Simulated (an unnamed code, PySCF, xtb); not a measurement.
Energy difference R1 → P1, each structure at its B3LYP-D3(BJ)/def2-TZVP stationary point, reached from a drawn start; harmonic modes at that level show minima.
R1, ClH6NSi (SMILES N.[SiH3]Cl) (charge 0, multiplicity 1, Z-matrix in Å and degrees):
```
Si
H 1 1.4716
H 1 1.4717 2 114.77
H 1 1.4717 2 114.77 3 -136.15
Cl 1 2.1117 2 103.44 3 111.92
N 1 2.6238 2 76.56 3 -68.08
H 6 1.0141 1 111.19 2 179.97
H 6 1.0141 7 107.71 3 94.60
H 6 1.0141 7 107.72 8 115.93
```
P1, ClH6NSi (SMILES Cl.N[SiH3]) (charge 0, multiplicity 1):
```xyz
9

Si     1.00191     0.49777     0.31874
Cl    -2.95302    -0.10680     0.52971
H      2.42431     0.40514    -0.09414
H      0.52670     1.87832     0.09889
H      0.88691     0.10597     1.73766
N     -0.06416    -0.55858    -0.58926
H     -0.16694    -0.36007    -1.57687
H      0.07497    -1.55458    -0.47110
H     -1.73070    -0.30717     0.04646
```

P less R. No zero-point or thermal terms. One arrangement of each flexible species, with no search for the lowest. No counterpoise correction.

Correlated levels freeze the cores.

The values were computed with the unnamed code with Gaussian orbitals; PySCF for the D3/D4 terms; xtb for the GFN methods. All values are computed, each at the level named.

```csv
level,reaction energy (eV)
GFN1-xTB,1.755
SVWN5/def2-TZVPPD,0.396
PBE-D4/def2-TZVPPD,0.469
PBE0/def2-TZVPPD,0.503
BHLYP-D3(BJ)/def2-TZVPPD,0.501
BHLYP-D4/def2-TZVPPD,0.494
CAM-B3LYP-D3(BJ)/def2-TZVPPD,?
MP2/aug-cc-pV(Q+d)Z,?
SCS-MP2/aug-cc-pV(T+d)Z,?
```

Q: Fill in the missing entries.

A: 
- CAM-B3LYP-D3(BJ)/def2-TZVPPD, reaction energy (eV): 0.434
- MP2/aug-cc-pV(Q+d)Z, reaction energy (eV): 0.488
- SCS-MP2/aug-cc-pV(T+d)Z, reaction energy (eV): 0.467
